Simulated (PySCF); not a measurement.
A database entry of computed molecular properties. Lists by class give the value and the number of equivalent atoms.

```json
{
 "name": "B(OMe2)Cl3",
 "formula": "C2H6BCl3O",
 "smiles": "CO(C)->B(Cl)(Cl)Cl",
 "charge": 0,
 "multiplicity": 1,
 "geometry_level": "PBE0-D3(BJ)/def2-SVP",
 "atoms_angstrom": [
  ["B", 0.174, -0.345, -1.475],
  ["O", 0.174, -0.299, 0.159],
  ["C", -1.103, -0.454, 0.802],
  ["C", 0.972, 0.726, 0.774],
  ["H", -1.594, -1.31, 0.331],
  ["H", -1.698, 0.46, 0.657],
  ["H", -0.918, -0.647, 1.866],
  ["H", 0.491, 1.704, 0.625],
  ["H", 1.063, 0.483, 1.84],
  ["H", 1.95, 0.704, 0.286],
  ["Cl", 1.922, -0.371, -1.96],
  ["Cl", -0.709, 1.175, -1.969],
  ["Cl", -0.694, -1.878, -1.913]
 ],
 "electronic_structure_code": "PySCF",
 "results": {
  "PBE0-D3(BJ)/def2-SVP geometry optimisation, gas phase": {
   "point_group": "Cs",
   "rotational_constants_GHz": [1.389, 1.299, 1.147]
  },
  "wB97X-D/def2-SVPD ground state, ΔSCF and vertical TDDFT (core frozen in the response)": {
   "dipole_D": 6.09,
   "homo_eV": -9.99,
   "lumo_eV": 1.65,
   "S1_eV": 7.99,
   "strongest_line_of_10_singlets_eV": 8.93,
   "T1_tda_eV": 7.86,
   "polarisability_au": 84.1,
   "vertical_ip_eV": 10.38,
   "r2_bohr2_about_centre_of_nuclear_charge": 1268.1,
   "singlets_eV_and_f": [
    [7.99, 0.0],
    [8.29, 0.0],
    [8.39, 0.082],
    [8.4, 0.08],
    [8.65, 0.015],
    [8.66, 0.026],
    [8.78, 0.026],
    [8.81, 0.003],
    [8.85, 0.017],
    [8.93, 0.094]
   ],
   "triplets_tda_eV": [7.86, 8.19, 8.2, 8.21]
  },
  "PBE0/pcSseg-1 ground state and GIAO shieldings, non-relativistic": {
   "shift_vs_computed_TMS_C_by_class_ppm": [
    [62.1, 2]
   ],
   "shift_vs_computed_TMS_H_by_class_ppm": [
    [3.85, 6]
   ],
   "shielding_other_nuclei_by_class_ppm": [
    ["B", 85.0, 1],
    ["O", 276.4, 1],
    ["Cl", 822.5, 3]
   ],
   "charges_hirshfeld_e_by_atom": [0.13, 0.0, -0.02, -0.02, 0.05, 0.05, 0.06, 0.05, 0.06, 0.05, -0.14, -0.15, -0.14]
  },
  "delta-SCF UKS SCAN, pcX-2 on the ionised atom, pcseg-1 elsewhere, spin-free X2C; 2p3/2 from a spin–orbit splitting computed afterwards within the 2p shell": {
   "core_binding_eV": [
    ["B1s", 199.13, 1],
    ["Cl2p3/2", 205.63, 3],
    ["C1s", 293.58, 2],
    ["O1s", 541.4, 1],
    ["Cl1s", 2828.21, 3]
   ]
  }
 }
}
```

The ΔSCF ionisation energy exceeds −ε(HOMO) by 0.39 eV with wB97X-D. With B = h/(8π²I), that is 505.379 GHz u Å² over I, the principal moments of inertia are 363.9, 388.9 and 440.7 u Å² (most abundant isotopes). The 10 singlets span 7.99 to 8.93 eV, and their oscillator strengths add up to 0.34. The vertical singlet–triplet gap S1 − T1 is 0.13 eV (TDDFT singlet less Tamm–Dancoff triplet; S1: HOMO→LUMO, weight 0.76; T1: HOMO→LUMO, weight 0.57). The rotational constants make it an asymmetric top with κ = (2B − A − C)/(A − C) = 0.3, nearer the oblate limit (+1).

Geometry: PBE0-D3(BJ)/def2-SVP; no solvent or vibrations. NMR classes are plain means over equivalent atoms (diastereotopic ones count apart unless rotation or inversion swaps them), as if these changed places fast; in this geometry the members of some classes differ.

For the core-ionisation job (SCAN ΔSCF), time: 85 s; peak memory 0.66 GiB. Hardware: one thread of an AMD EPYC, no GPU, shared host with 64 logical CPUs at a one-minute load of 54.
